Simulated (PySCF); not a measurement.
All of these have the formula CH10GeOSi2. The calculation used TDDFT wB97X-D/def2-SVPD, vertical, gas phase, core orbitals frozen in the response in PySCF 2.14.0, density-fitted response routines. Geometries: PBE0-D3(BJ)/def2-SVP; one conformer of each isolated species. Triplets are in the Tamm–Dancoff approximation. Relativistic effects are left out although some hold elements past zinc.

A. `[SiH3]O[SiH2][CH2][GeH3]`
B. `C[O][GeH2][SiH2][SiH3]`
C. `C[Si@@H]([GeH3])O[SiH3]`
D. `C[SiH2][Si@@H]([GeH3])O`

Lowest singlet levels (six at most, fewer where fewer were computed) with oscillator strengths:

1. 5.71 eV (f 0.022); 6.36 eV (f 0.006); 6.72 eV (f 0.156); 6.92 eV (f 0.077); 7.30 eV (f 0.015); 7.49 eV (f 0.341); T1 5.19 eV
2. 5.95 eV (f 0.026); 6.67 eV (f 0.068); 6.89 eV (f 0.195); 6.95 eV (f 0.043); 7.24 eV (f 0.151); 7.29 eV (f 0.005); T1 5.45 eV
3. 6.42 eV (f 0.018); 6.87 eV (f 0.036); 7.23 eV (f 0.008); 7.29 eV (f 0.074); 7.72 eV (f 0.104); 7.91 eV (f 0.250); T1 5.84 eV
4. 7.41 eV (f 0.002); 7.46 eV (f 0.009); 8.01 eV (f 0.014); 8.11 eV (f 0.022); 8.24 eV (f 0.010); 8.31 eV (f 0.045); T1 7.13 eV

Question: Match each spectrum to its molecule.

Answer: 1 = D, 2 = B, 3 = C, 4 = A.
- A: S1 at 7.41 eV, HOMO-1→LUMO (62%), HOMO-1→LUMO+1 (23%); Löwdin shares by element: HOMO carbon 23%, oxygen 17%, silicon 16% or more, hydrogen 10% or more (atoms not listed hold the other 34%); LUMO silicon 31%, germanium 21%, oxygen 7% (atoms not listed hold the other 40%); HOMO -10.20 and LUMO 1.60 eV.
- B: S1 at 5.95 eV, HOMO→LUMO (78%), HOMO→LUMO+1 (10%); Löwdin shares by element: HOMO oxygen 35%, silicon 24%, germanium 16% (atoms not listed hold the other 24%); LUMO silicon 36%, germanium 26%, hydrogen 8% or more (atoms not listed hold the other 31%); HOMO -9.25 and LUMO 1.13 eV.
- C: S1 at 6.42 eV, HOMO→LUMO (84%); Löwdin shares by element: HOMO germanium 30%, silicon 23% or more, oxygen 15%, carbon 7% (atoms not listed hold the other 24%); LUMO silicon 35%, germanium 21%, oxygen 10% (atoms not listed hold the other 34%); HOMO -9.45 and LUMO 1.42 eV.
- D: S1 at 5.71 eV, HOMO→LUMO (94%); Löwdin shares by element: HOMO silicon 43%, germanium 24%, oxygen 10% (atoms not listed hold the other 23%); LUMO silicon 39%, germanium 19%, oxygen 14% (atoms not listed hold the other 28%); HOMO -9.21 and LUMO 0.98 eV.

Without π bonds the low states are Rydberg-like; a valence basis with one diffuse set may place them up to an eV too high.

Time and hardware: 4 timed runs behind this (TDDFT wB97X-D/def2-SVPD; inputs of 15 atoms) took 2 to 4.6 min of wall time each, on one thread of various Arm Neoverse processors. The hosts were shared, so the times are rough.
